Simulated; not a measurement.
A nudged elastic band was laid between two geometries of F3HSi + H4OSi (11 atoms, charge 0, multiplicity 1).

Theory: RKS B3LYP-D4/def2-SVP.

```json
{
  "movable images": "9",
  "climbing image": "yes",
  "spring": "5.0 eV/Å²",
  "optimiser": "quadratic models (default)",
  "start path": "through a guess of the saddle point",
  "force threshold": "0.03 eV/Å",
  "iteration limit": "60",
  "end points": "relaxed"
}
```

Initial state:

```xyz
11
Properties=species:S:1:pos:R:3
Si 0.343 0.006 -0.010
H 0.472 -0.713 1.252
F 1.825 0.176 -0.622
F -0.206 1.519 0.120
F -0.471 -0.781 -1.159
O -2.084 -0.146 0.954
Si -3.252 -1.107 0.203
H -2.678 -2.473 0.156
H -4.500 -1.105 1.020
H -3.577 -0.609 -1.163
H -2.267 0.800 1.036
```

Final state:

```xyz
11
Properties=species:S:1:pos:R:3
Si -0.362 -0.009 -0.598
H 0.034 0.544 2.550
F 0.807 -0.549 0.353
F -0.257 1.584 -0.648
F -0.083 -0.567 -2.072
O -1.802 -0.475 -0.064
Si -3.246 -1.319 -0.120
H -2.962 -2.761 -0.348
H -3.932 -1.122 1.182
H -4.080 -0.781 -1.228
H -0.510 1.023 2.781
```

(1) Which bonds break or form, and what moves?

(2) Give the energies along the band, and the barrier.

(3) What is the geometry of the highest image?

## Answers

(1) Bonds broken: Si1–H2, O6–H11. Bonds formed: Si1–O6, H2–H11. F3HSi + H4OSi becomes F3H3OSi2 + H2.

(2) It converged. The highest image is number 5 of 0 to 10, 135.5 kJ/mol above the first end and 208.9 kJ/mol above the last; the last end lies 73.5 kJ/mol below the first. Neighbouring images differ by up to 1.8 eV, so the band resolves the path poorly. A vibrational analysis at the climbing image gives one clearly imaginary mode, 1332i cm⁻¹: a first-order saddle point. The orbitals stay closed-shell, which can raise the energy where a bond breaks towards radicals; this wasn't checked here.

```
image  path coordinate (Å)  energy (kJ/mol)  Si1–H2 (Å)  O6–H11 (Å)  Si1–O6 (Å)
    0                 0.00              0.0        1.46        0.97        2.62
    1                 0.81              2.7        1.46        0.97        2.59
    2                 1.63             11.0        1.46        0.96        2.57
    3                 2.44             36.6        1.47        0.96        2.37
    4                 3.25             63.8        1.50        0.97        2.00
    5                 4.07            135.5        1.68        1.15        1.79
    6                 5.03            -38.9        2.41        1.94        1.63
    7                 5.99            -72.1        3.18        2.68        1.61
    8                 6.94            -73.4        3.22        3.42        1.61
    9                 7.90            -73.6        3.48        4.11        1.61
   10                 8.86            -73.5        3.22        3.46        1.61
```

(3) 
```xyz
11
Properties=species:S:1:pos:R:3
Si -0.179 0.130 -0.073
H -0.179 0.696 1.512
F 1.155 -0.722 0.234
F 0.009 1.637 -0.613
F -0.602 -0.587 -1.485
O -1.746 -0.347 0.656
Si -3.144 -1.203 0.104
H -2.729 -2.575 -0.270
H -4.064 -1.212 1.268
H -3.720 -0.460 -1.041
H -1.195 0.211 1.496
```

The run took 8.3 min on 4 threads of Arm Neoverse V1 (shared host), peak memory 0.3 GiB.
